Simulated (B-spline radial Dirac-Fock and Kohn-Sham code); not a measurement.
# Atomic SCF run for Sg⁴⁺

ΔSCF core binding energies without Breit or QED terms, calculated with a radial atomic solver. Keys: rel is the Hamiltonian (dirac, or spin-free x2c and nr, where L3 and M5 stand for the whole 2p and 3d shells), method is hf or an exchange,correlation pair (spin-unpolarised, also for the hole states), nuc the nuclear model, radius_factor scales its radius, rmax is the box in bohr, h the logarithmic mesh step, order the B-spline order, points the quadrature points per cell, c_factor scales the speed of light, and damp, ndamp, maxit and tol steer the iteration. The run stops when the commutator error falls below 10·tol·max(1, Z/10), or the numerical noise floor, and the energy has settled to about 1e-8 Ha; the virial ratio is −V/T.

Input (task.json):

```json
{"items": [{"Z": 106, "q": 4, "cfg": [[1, 0, 2], [2, 0, 2], [2, 1, 6], [3, 0, 2], [3, 1, 6], [3, 2, 10], [4, 0, 2], [4, 1, 6], [4, 2, 10], [4, 3, 14], [5, 0, 2], [5, 1, 6], [5, 2, 10], [5, 3, 14], [6, 0, 2], [6, 1, 6], [6, 2, 2]], "A": 269, "rrms": 5.9666, "do": "settings", "holes": ["K", "L3", "M5"],
  "settings": [{"rel": "dirac", "method": "hf", "nuc": "fermi", "radius_factor": 1.0, "rmax": 45.0, "h": 2.0, "order": 8, "points": 10, "c_factor": 1.0, "maxit": 88, "damp": 0.5, "ndamp": 3, "tol": 1e-08}]}]}
```

Command: `python xray2_run.py task.json out`

Ground-state iterations:

```
iter   energy (Ha)        error
   1   -27597.13626778  2.02e+01
   2   -28153.41053997  9.07e+00
   3   -28212.62468987  2.58e+00
   4   -28219.57662620  1.10e+00
   5   -28220.32103381  2.69e-01
   6   -28220.41781912  7.89e-03
   7   -28220.41792108  2.07e-04
   8   -28220.41792193  2.66e-05
   9   -28220.41792194  2.69e-06
  10   -28220.41792194  8.83e-08
```

The ground state converged in 10 iterations, with total energy -28220.41792 Ha, virial ratio 1.65152 and highest orbital energy -28.76 eV. ΔSCF binding energies: K (1s) 105859.4 eV, L3 (2p3/2) 20133.6 eV, M5 (3d5/2) 7011.5 eV.

**Question.** One setting is unsound. Which, and why?

**Answer.** h is too large to resolve the orbitals. With the default settings (Dirac Hartree-Fock): The ground state converged in 10 iterations, with total energy -40720.78613 Ha, virial ratio 1.74210 and highest orbital energy -44.51 eV. ΔSCF binding energies: K (1s) 166014.6 eV, L3 (2p3/2) 24061.3 eV, M5 (3d5/2) 5353.8 eV.
